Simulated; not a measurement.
Species: Cs2+. Configuration: [Kr] 4d10 5s2 5p4 6s1 (not the ground configuration).

Method: scalar-relativistic Kohn-Sham, exchange-only B88, spin-polarised, spherical densities, finite nucleus; open shells are filled with parallel spins first (spin-orbit coupling, left out, can overturn this in heavy ions); Fermi nuclear charge, rms radius 4.8041 fm; computed with a radial shooting solver on a logarithmic mesh with Libxc functionals.

Energy parts (Ry):
| part | energy |
|---|---|
| total | -15566.0249 |
| kinetic | 16405.0999 |
| electron-nucleus | -37593.5670 |
| Hartree | 6000.9506 |
| exchange | -378.5085 |

Orbitals (lengths in bohr, moments of r in powers of bohr; <r^-3> diverges for s and p1/2; r(90%) holds 90 % of the orbital's charge):
| orbital | occ. | eigenvalue (Ry) | <r^-3> | r(90%) | <1/r> |
|---|---|---|---|---|---|
| 1s up | 1 | -2632.961 | - | 0.0470 | 59.39 |
| 1s down | 1 | -2632.952 | - | 0.0470 | 59.39 |
| 2s up | 1 | -414.3211 | - | 0.173 | 13.64 |
| 2s down | 1 | -414.3169 | - | 0.173 | 13.64 |
| 2p up | 3 | -371.8747 | 6589 | 0.160 | 13.00 |
| 2p down | 3 | -371.8678 | 6589 | 0.160 | 13.00 |
| 3s up | 1 | -87.33568 | - | 0.439 | 4.916 |
| 3s down | 1 | -87.32799 | - | 0.439 | 4.916 |
| 3p up | 3 | -73.67514 | 1284 | 0.445 | 4.668 |
| 3p down | 3 | -73.66651 | 1284 | 0.445 | 4.668 |
| 3d up | 5 | -53.60940 | 176.7 | 0.429 | 4.423 |
| 3d down | 5 | -53.60122 | 176.7 | 0.429 | 4.423 |
| 4s up | 1 | -17.71088 | - | 1.000 | 2.019 |
| 4s down | 1 | -17.69263 | - | 0.999 | 2.019 |
| 4p up | 3 | -13.34139 | 263.1 | 1.08 | 1.856 |
| 4p down | 3 | -13.32183 | 263.3 | 1.08 | 1.857 |
| 4d up | 5 | -6.98187 | 28.54 | 1.27 | 1.585 |
| 4d down | 5 | -6.95304 | 28.69 | 1.26 | 1.589 |
| 5s up | 1 | -3.41584 | - | 2.42 | 0.7796 |
| 5s down | 1 | -3.26134 | - | 2.41 | 0.7862 |
| 5p up | 3 | -2.37043 | 36.70 | 2.82 | 0.6672 |
| 5p down | 1 | -2.20461 | 37.30 | 2.82 | 0.6704 |
| 6s up | 1 | -1.01688 | - | 5.52 | 0.3270 |

The highest occupied level is 6s up at -13.835 eV. Summed over all electrons, <r^2> = 55.12 bohr^2, which gives a Langevin (diamagnetic) susceptibility term of -43.7 x 10^-6 cm^3/mol.

Timing: the calculation behind this took 0.17 s (wall time) on one thread (processor not recorded).
